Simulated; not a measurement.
Results of a calculation; reference values are marked as such.
All-electron atom: Fr83+ in [He] 2s2.

Code: a radial shooting solver on a logarithmic mesh with Libxc functionals. Model: Dirac Kohn-Sham, PBE, spin-unpolarised, spherical densities, point nucleus.

Energy parts (eV):
total: -287758.32
kinetic: 375988.07
electron-nucleus: -668185.43
Hartree: 6819.04
exchange-correlation: -2380.00

Orbitals (lengths in bohr, moments of r in powers of bohr):
| orbital | occ. | eigenvalue (eV) | <r> | <1/r> | small-component weight |
|---|---|---|---|---|---|
| 1s1/2 | 2 | -112592.0 | 0.01473 | 112.0 | 1.13e-01 |
| 2s1/2 | 2 | -28199.17 | 0.05911 | 29.17 | 2.82e-02 |

The highest occupied level is 2s1/2 at -28199 eV. The density falls to 0.001 e/bohr^3 at r = 0.24 bohr.

Run time: the run behind this needed 0.02 s (wall time) on one thread (processor not recorded).
